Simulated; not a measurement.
Values are calculated unless marked as measured or tabulated.
Question: Coulomb parameter of the 5f shell of the californium ion Cf2+ in the model configuration [Rn] 5f8.5 7p1.5, as a second difference U = [E(n + 0.25) + E(n - 0.25) - 2 E(n)] / (0.25)^2 with all orbitals relaxed. "Bare": the charge of the atom changes with n. "Screened": the 7p shell takes up the change at fixed total charge, which measures U(5f,5f) + U(7p,7p) - 2 U(5f,7p). Level of theory: scalar-relativistic Kohn-Sham, SCAN, spin-unpolarised, spherical densities, finite nucleus; meta-GGA in the generalised Kohn-Sham scheme; Fermi nuclear charge, rms radius 5.84 fm (estimated from 0.836 A^(1/3) + 0.57 fm) (a radial shooting solver on a logarithmic mesh with Libxc functionals). Estimate both.

Answer: U(bare) = 14.606 eV, U(screened by 7p) = 5.924 eV, against the Slater integral F0(5f,5f) = 22.383 eV with frozen orbitals.

Cost: 5 timed runs behind this took 0.32 to 0.33 s of wall time each (median 0.33 s), on one thread (processor not recorded).
